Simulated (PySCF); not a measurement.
Fill in the blanks.

Species: Mo(C(NH2)Me)(CO)5, C₇H₅MoNO₅ (singlet state).
Structure used (PBE0-D3(BJ)/def2-SVP), in Å, numbered top down from 1:
```
atom  x, y, z in Å
Mo1   -0.136    0.068   -1.000
C2     0.011    0.086    1.195
C3     0.887   -0.847    1.968
N4    -0.664    0.914    1.959
H5     0.592   -1.885    1.752
H6     1.925   -0.752    1.616
H7     0.864   -0.690    3.062
H8    -1.294    1.596    1.550
H9    -0.585    0.913    2.976
C10   -0.258    0.037   -3.022
O11   -0.328    0.023   -4.168
C12    1.902    0.062   -1.095
O13    3.048    0.052   -1.128
C14   -2.170    0.070   -0.849
O15   -3.312    0.080   -0.750
C16   -0.139    2.105   -1.027
O17   -0.148    3.252   -1.040
C18   -0.132   -1.973   -0.968
O19   -0.126   -3.119   -0.946
```

| property | level | value |
| --- | --- | --- |
| rotational constants A, B, C | PBE0-D3(BJ)/def2-SVP | 0.562, 0.522, 0.495 GHz |
| dipole moment | CAM-B3LYP/def2-SVPD | ? |
| HOMO energy | CAM-B3LYP/def2-SVPD | -7.26 eV |
| LUMO energy | CAM-B3LYP/def2-SVPD | ? |
| lowest singlet excitation | TDDFT CAM-B3LYP/def2-SVPD | 3.29 eV (377 nm, f = 0.000) |
| strongest line among the 10 lowest singlet transitions | TDDFT CAM-B3LYP/def2-SVPD | S7 at 3.88 eV (319 nm, f = 0.065) |
| lowest triplet excitation (Tamm–Dancoff) | TDA CAM-B3LYP/def2-SVPD | 3.14 eV |
| static isotropic polarisability | CAM-B3LYP/def2-SVPD | 163.6 au |
| 13C chemical shifts (computed TMS as zero) by class | GIAO PBE0/pcSseg-1 (def2-TZVP on Mo) | ? |
| 1H chemical shifts (computed TMS as zero) by class | GIAO PBE0/pcSseg-1 (def2-TZVP on Mo) | 7.60 (H8/H9), 2.76 (H5/H6/H7) ppm |

The electronic properties come from PySCF, for the isolated species, density fitting. Geometry: PBE0-D3(BJ)/def2-SVP; no solvent or vibrations. Atoms past krypton carry effective core potentials; spin–orbit coupling is left out. Atoms bound to Mo lack the heavy atom's spin–orbit term in their shielding, so their NMR values are less reliable. NMR classes are plain means over equivalent atoms (diastereotopic ones count apart unless rotation or inversion swaps them), as if these changed places fast; in this geometry the members of some classes differ.

Question: What is the dipole moment?

Answer: 6.55 D.

Question: What is the LUMO energy?

Answer: -0.59 eV.

Question: What are the 13C chemical shifts (computed TMS as zero) by class?

Answer: 296.8 (C2), 225.6 (C10), 219.8 (C12/C14/C16/C18), 45.3 (C3) ppm.

The largest Löwdin shares of the LUMO are 0.32 on C2, 0.16 on N4, 0.07 on C10 and 0.06 on C3. With B = h/(8π²I), that is 505.379 GHz u Å² over I, the principal moments of inertia are 898.6, 968.6 and 1020.1 u Å² (most abundant isotopes). The polarisability is 24.24 Å³ as a volume (1 au = 0.148185 Å³). The dipole equals about 21.8 × 10⁻³⁰ C·m (1 D = 3.33564 × 10⁻³⁰ C·m).

Wall times with 19 atoms in the input: PBE0/pcSseg-1 Mo:def2-TZVP NMR shielding, 87 s; TDDFT CAM-B3LYP/def2-SVPD, 2.4 min; PBE0-D3(BJ)/def2-SVP geometry optimisation, 9.2 min. They ran on 2 threads of Intel Xeon Platinum 8375C. The times give a sense of scale, and aren't a controlled comparison. The hosts were shared, so the times are rough.
